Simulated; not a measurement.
`CO[CH2][ZnH]` + HCl → `Cl[CH2][ZnH]` + CH₃OH at 700 K and 1 bar (substitution at a C–O bond).

Program: an electronic-structure code. Geometries: PBE0-D4/def2-TZVP. ΔE: electronic, gas phase. CCSD(T)/CBS is the MP2 limit (def2-TZVPP, def2-QZVPP) plus CCSD(T) − MP2 in def2-TZVPP, frozen cores. This one scheme is used for every species. Scalar relativity is left out up to krypton. Each species was taken in one conformer, which may not be the lowest.

```csv
species,CCSD(T)/CBS energy (Eh),H − E (kJ/mol),S (J/(mol·K))
`CO[CH2][ZnH]`,-1933.21491,264.5,426.3
HCl,-460.38127,38.4,211.8
`Cl[CH2][ZnH]`,-2277.98947,136.8,370.8
CH₃OH,-115.61712,170.8,288.5
```

H − E and S are ideal-gas, rigid-rotor, harmonic terms from PBE0-D4/def2-TZVP, for one conformer and one mirror image of each species. 1 Eh = 2625.50 kJ/mol, R = 8.31446 J/(mol·K).

Task: By hand: ΔE, ΔH, ΔS and ΔG.

Result: ΔE = (-2277.98947) + (-115.61712) − (-1933.21491) − (-460.38127) = -0.01041 Eh = -27.3 kJ/mol. Δ(H − E) = 136.8 + 170.8 − 264.5 − 38.4 = 4.7, so ΔH = -22.6 kJ/mol. ΔS = 370.8 + 288.5 − 426.3 − 211.8 = 21.2 J/(mol·K). ΔG = -22.6 − 700 × (21.2)/1000 = -37.4 kJ/mol.

Task: By hand: the equilibrium constant, and the temperature at which ΔG would vanish if ΔH and ΔS stayed fixed.

Result: log₁₀ K = −ΔG/(RT ln 10) = 2.8. ΔH and −TΔS have one sign here, so there is no such temperature.

TΔS isn't small against ΔH here. A doubt of 5 kJ/mol in ΔE shifts log₁₀ K by 0.4 here. Other conformers and mirror images would add mixing entropy, several J/(mol·K) or more a flexible species. These are equilibria of isolated gas molecules and say nothing of rates. Largest T1 diagnostic: 0.014 (customary marks: 0.02 for closed shells, 0.045 for open ones).

Wall times of runs on species here (2 to 10 atoms): PBE0-D4/def2-TZVPP single point (4 runs), 0.2 to 2.5 s each on 2 to 4 threads; CCSD(T)/def2-TZVPP single point (2 runs), 0.25 to 6.5 s each on 2 threads; PBE0-D4/def2-TZVP vibrational analysis (4 runs), 1.5 to 98 s each on 2 to 4 threads; CCSD(T)/def2-QZVPP single point (2 runs), 0.95 to 87 s each on 2 threads. The processor was Arm Neoverse V2 (where recorded). Some hosts were shared, so the times are rough. The program was a development build.
